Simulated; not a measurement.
Computed with an electronic-structure code on PBE0-D4/def2-TZVP structures; ΔE is electronic, products minus reactants. CCSD(T)/CBS is the MP2 limit (def2-TZVPP, def2-QZVPP) plus CCSD(T) − MP2 in def2-TZVPP, frozen cores. This one scheme is used for every species. Functionals use def2-TZVPP. B3LYP here is the variant with VWN-RPA as its local correlation; programs differ in this. Each species was taken in one conformer, which may not be the lowest.

Consider the formal exchange of groups at a C–B bond: `NBC(N)S` + acetaldehyde → `NC(S)CC=O` + `BN`.

`NBC(N)S`:

Z-matrix (Å, degrees):
```
C
B 1 1.574
S 1 1.856 2 101.0
N 1 1.436 2 114.2 3 -113.2
H 1 1.098 2 113.7 3 113.4
N 2 1.392 1 121.0 3 -98.6
H 2 1.197 1 119.5 3 80.9
H 3 1.344 1 96.8 2 76.3
H 4 1.009 1 112.6 2 -40.1
H 4 1.010 1 113.2 2 -165.8
H 6 1.005 2 122.8 1 174.6
H 6 1.006 2 123.6 1 -2.2
```

`CC=O`:

Z-matrix (Å, degrees):
```
C
C 1 1.494
H 1 1.089 2 111.0
H 1 1.095 2 109.4 3 121.8
H 1 1.095 2 109.4 3 -121.8
O 2 1.200 1 124.8 3 -0.1
H 2 1.113 1 115.0 3 179.9
```

`NC(S)CC=O`:

Cartesian coordinates in Å:
```
N 1.075 1.100 1.078
C 0.009 0.564 0.274
S -0.085 1.465 -1.304
C 0.118 -0.936 -0.060
C -1.111 -1.427 -0.775
O -2.070 -1.867 -0.200
H 1.115 0.641 1.981
H 1.969 0.986 0.616
H -0.931 0.718 0.810
H -0.202 2.681 -0.749
H 0.211 -1.485 0.880
H 1.011 -1.106 -0.671
H -1.107 -1.335 -1.880
```

`BN`:

```xyz
6

B     0.275   -0.036   -0.624
N    -0.282    0.037    0.642
H     0.006   -0.971   -1.323
H     1.010    0.836   -0.986
H    -0.101    0.793    1.281
H    -0.908   -0.659    1.010
```

```csv
level,ΔE (kJ/mol),difference from CCSD(T)/CBS
PBE-D4,36.6,7.7
r2SCAN-D4,35.2,6.3
PBE0-D4,35.4,6.5
B3LYP-D4,35.1,6.2
ωB97X-V,28.8,-0.1
ωB97M-V,31.8,2.9
B2PLYP,33.3,4.4
PBE,38.4,9.5
r2SCAN,35.8,6.9
PBE0,37.0,8.1
B3LYP,37.9,9.0
HF/def2-TZVPP,31.7,2.8
MP2/def2-TZVPP,26.4,-2.5
SCS-MP2/def2-TZVPP,25.6,-3.3
CCSD/def2-TZVPP,28.6,-0.3
CCSD(T)/def2-TZVPP,27.6,-1.3
HF/def2-QZVPP,32.0,3.1
MP2/def2-QZVPP,27.3,-1.6
SCS-MP2/def2-QZVPP,26.5,-2.4
HF/CBS(def2),32.1,3.2
MP2/CBS(def2),27.7,-1.2
CCSD/CBS(def2),29.9,1.0
CCSD(T)/CBS,28.9,0
```

Largest T1 diagnostic among the species: 0.014.

In def2-TZVPP, CCSD(T) changes the Hartree–Fock value by −4.0 kJ/mol (the triples alone add −1.0 kJ/mol) and MP2 changes it by −5.2 kJ/mol.

CCSD(T)/CBS has its own doubt, a few kJ/mol and more with outer-core shells, so smaller differences from it don't rank the levels.

Wall-clock times of runs on species here (6 to 13 atoms): PBE-D4/def2-TZVPP single point (4 runs), 0.7 to 2.7 s each on 2 to 4 threads, plus one NVIDIA H100 GPU for one of the runs; wB97X-V/def2-TZVPP single point (4 runs), 1.8 to 8 s each on 2 to 4 threads, plus one NVIDIA H100 GPU for one of the runs; CCSD(T)/def2-TZVPP single point (4 runs), 2.1 s to 2.9 min each on 2 to 4 threads, plus one NVIDIA H100 GPU for one of the runs; PBE0-D4/def2-TZVP vibrational analysis (3 runs), 9 s to 2.5 min each on 2 to 4 threads. They ran on AMD EPYC 7R13 or Arm Neoverse V1 (where recorded). Some hosts and some GPUs were shared, so the times are rough. The program was a development build.
